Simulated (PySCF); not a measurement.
# Radial density of Db(87+) (dubnium, charge +87)

UHF, [Ar], closed-shell 1S. All numbers are calculated (PySCF 2.14, the non-relativistic Hamiltonian (point nucleus), in an uncontracted even-tempered set (18 s from 35 bohr⁻², ratio 2.2; 12 p from 45 bohr⁻², ratio 2.2; 5 d from 180 bohr⁻², ratio 2.4; 4 f from 260 bohr⁻², ratio 2.4; 4 g from 400 bohr⁻², ratio 2.4)).

```
r (bohr)  4πr²ρ (e/bohr)
0.000266          0.7040
0.000448           1.917
0.000753           5.088
 0.00127           12.93
 0.00213           30.51
 0.00358           63.71
 0.00603           108.7
  0.0101           136.2
  0.0171           126.9
  0.0287           151.4
  0.0482           159.3
  0.0811           69.80
   0.136           76.52
   0.230           8.772
   0.386         0.01123
```

A non-relativistic calculation at this Z misses sizeable relativistic shifts. Spin-orbit coupling, which splits the p, d and f shells strongly at this Z, is absent.
